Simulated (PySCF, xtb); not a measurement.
Al(F)(OH)2(OH2) (AlFH4O3), SMILES O.[OH][Al]([OH])[F] (of its parts, which are bonded in the computed structure), neutral, multiplicity 1. The values are those of a single conformer.

Harmonic wavenumbers (cm⁻¹) from GFN2-xTB run with xtb at its own minimum, in rising order: 77, 127, 153, 200, 208, 235, 264, 284, 311, 337, 396, 404, 450, 635, 816, 932, 1418, 3541, 3556, 3835, 3847.

Q: What does B3LYP-D3(BJ)/def2-SVP run with PySCF give at its own minimum? (Estimate from the structure and the level; the computed values follow.)

A: 124, 158, 201, 236, 254, 287, 294, 353, 453, 582, 613, 637, 690, 734, 905, 927, 1589, 3650, 3807, 3932, 3943. Paired by order, the mean absolute difference is 112 cm⁻¹ and the zero-point energies are 31.5 and 34.8 kcal/mol.
